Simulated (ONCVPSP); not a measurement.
**Building the ONCV potential for europium (Eu) (PBEsol, scalar-relativistic).**

- Element: europium (Eu)
- Generator: ONCVPSP 4.0.1
- Type: optimised norm-conserving Vanderbilt (ONCV)
- Functional: PBEsol
- Relativity: scalar-relativistic
- Frozen core: [Kr] 4d10 4f7
- Valence charge: 10
- Reference configuration: 5s2 5p6 6s2
- Partial waves: 5s+6s: rc 1.95 bohr, ncon 3, nbas 7, qcut 4.9 1/bohr, 2 projectors; 5p: rc 1.95 bohr, ncon 5, nbas 8, qcut 6.7 1/bohr, 2 projectors, debl 2.7 Ha; d scattering state at 0.43 Ha: rc 1.85 bohr, ncon 4, nbas 8, qcut 5 1/bohr, 2 projectors, debl 2.2 Ha
- Local potential: polynomial inside 1.60 bohr (lpopt 5, dvloc0 3 Ha)
- Core correction: Teter function, fcfact 1.75, rcfact 1.15

All-electron outer shells of the reference configuration (PBEsol, scalar-relativistic, ld1.x):

```tsv
shell	level (eV)	outermost node (bohr)	outermost maximum (bohr)
5p	-23.79	0.72	1.41
6s	-3.64	1.67	3.60
4f	-2.76	–	0.60
```

Q: Does the generator finish with these settings?

A: No. ONCVPSP 4.0.1 stopped with "sratom123: lschfb convergence ERROR n,l,iter= 4 3 4": the all-electron bound-state solver failed for one shell.

Timing: the ONCVPSP run behind this lasted 0.06 s of wall time on one thread (processor not recorded).
